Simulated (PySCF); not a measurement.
## Ionisation energy of Cm⁷⁴⁺ by level of theory

Cm⁷⁴⁺ [Ar] 3d4 (5D) → Cm⁷⁵⁺ [Ar] 3d3 (4F), as a difference of total energies. All numbers are calculated (PySCF 2.14, scalar relativity by spin-free X2C-1e, in an even-tempered Gaussian basis (17 s from 25 bohr⁻², ratio 2.5; 13 p from 33 bohr⁻², ratio 2.5; 7 d from 33 bohr⁻², ratio 2.5; 4 f from 120 bohr⁻², ratio 2.7; 3 g from 180 bohr⁻², ratio 2.7)). Correlated levels: outer shells: [Ne] frozen; virtual orbitals above 40 to 60 times the deepest correlated orbital energy dropped. The calculations carry no spin-orbit coupling.

```json
{"method": "UHF", "ionisation energy (eV)": "9501.1"}
{"method": "LDA", "ionisation energy (eV)": "9497.9"}
{"method": "PBE", "ionisation energy (eV)": "9496.9"}
{"method": "PBE0", "ionisation energy (eV)": "9498.4"}
{"method": "r2SCAN", "ionisation energy (eV)": "9497.0"}
{"method": "BHandHLYP", "ionisation energy (eV)": "9499.7"}
{"method": "M06-2X", "ionisation energy (eV)": "9502.4"}
{"method": "MP2 (outer shells)", "ionisation energy (eV)": "9501.5"}
{"method": "SCS-MP2 (outer shells)", "ionisation energy (eV)": "9501.0"}
```

Spin-orbit coupling is strong in these open shells (close to jj coupling). The scalar numbers leave it out and a first-order estimate fails, so it can dominate the gap to the real levels.

Breit and QED terms and the two-electron picture change are absent.

For comparison: 9630 ± 90 eV (theoretical estimate listed by NIST; NIST Atomic Spectra Database, ionization energies).
